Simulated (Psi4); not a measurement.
Intended: Li (SMILES [Li-]), charge -1, singlet (a gas-phase anion, which may not be bound at this level), PBE/def2-SVP run with Psi4 1.11.

Here is a job for Psi4.
```
memory 2 GB

molecule {
-1 1
Li    0.00000000    0.00000000    0.00000000
Li    0.00000000    0.00000000    0.00000000
}

set basis def2-svp

energy('pbe')
print_variables()
```

Output, abridged:

```
Traceback (most recent call last):
  File "psi4", line 375, in <module>
  File "<string>", line 15, in <module>
  File "site-packages/psi4/driver/molutil.py", line 285, in geometry
  File "site-packages/qcelemental/molparse/from_string.py", line 277, in from_string
  File "site-packages/qcelemental/molparse/from_arrays.py", line 97, in from_input_arrays
  File "site-packages/qcelemental/molparse/from_arrays.py", line 352, in from_arrays
  File "site-packages/qcelemental/molparse/from_arrays.py", line 612, in validate_and_fill_geometry

qcelemental.exceptions.ValidationError: Following atoms are too close: [(0, np.int64(1), np.float64(0.0))]

Printing out the relevant lines from the Psithon --> Python processed input file:
    from psi4.driver.wrapper_database import database, db, DB_RGT, DB_RXN
    from psi4.driver.wrapper_autofrag import auto_fragments
    psi4_io = core.IOManager.shared_object()
    core.set_memory_bytes(2000000000)

--> geometry("""
    -1 1
    Li    0.00000000    0.00000000    0.00000000
    Li    0.00000000    0.00000000    0.00000000
    """)
    core.IO.set_default_namespace("")

!---------------------------------------------------------------------!
!                                                                     !
!  Following atoms are too close: [(0, np.int64(1), np.float64(0.0))] !
!                                                                     !
!---------------------------------------------------------------------!
```

Task: What went wrong, and how is it mended?

Result: The line of atom 1 was pasted twice. The program stops before any SCF cycle: `qcelemental.exceptions.ValidationError: Following atoms are too close: [(0, np.int64(1), np.float64(0.0))]`. Mend: delete the second copy.
```diff
 -1 1
-Li    0.00000000    0.00000000    0.00000000
```
The mended run converges to -7.47073 Eh.
